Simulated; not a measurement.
`C=N[SiH](O)Br` + `[GaH3]` → `C=N[SiH](O)[GaH2]` + HBr  (formal exchange of groups at the Si–Br bond)

Isolated molecules relaxed with PBE0-D4/def2-TZVP; ΔE leaves out vibrations. CCSD(T)/CBS is the MP2 limit (def2-TZVPP, def2-QZVPP) plus CCSD(T) − MP2 in def2-TZVPP, frozen cores. Functionals use def2-TZVPP. For Br, Ga outer-core shells are correlated without core-valence functions, which leaves a few kJ/mol of doubt a bond. Scalar relativity is left out up to krypton. Each species was taken in one conformer, which may not be the lowest.

CCSD(T)/CBS gives +1.07 eV.

Task: Another level gave +1.01 eV. Which?
A. PBE/def2-TZVPP
B. PBE0-D4/def2-TZVPP
C. HF/def2-TZVPP
D. r2SCAN-D4/def2-TZVPP

Result: B. PBE0-D4 1.01, r2SCAN-D4 1.09, PBE 0.95, HF/def2-TZVPP 1.25 eV.

Largest T1 diagnostic among the species: 0.014.

In def2-TZVPP, CCSD(T) changes the Hartree–Fock value by −0.21 eV (the triples alone add −0.01 eV) and MP2 changes it by −0.11 eV. From PBE to PBE0 (25 % exact exchange), in def2-TZVPP and without D4, ΔE moves by +0.08 eV.

CCSD(T)/CBS has its own doubt, a few kJ/mol and more with outer-core shells, so smaller differences from it don't rank the levels.

Wall times of runs on species here: PBE0-D4/def2-TZVP relaxation (4 runs), 2.3 to 74 s each. They ran on 2 to 4 threads of AMD EPYC 7R13 or Arm Neoverse V1 (where recorded), plus one NVIDIA H100 GPU for one of the runs. Some shared hosts and GPUs; development build.
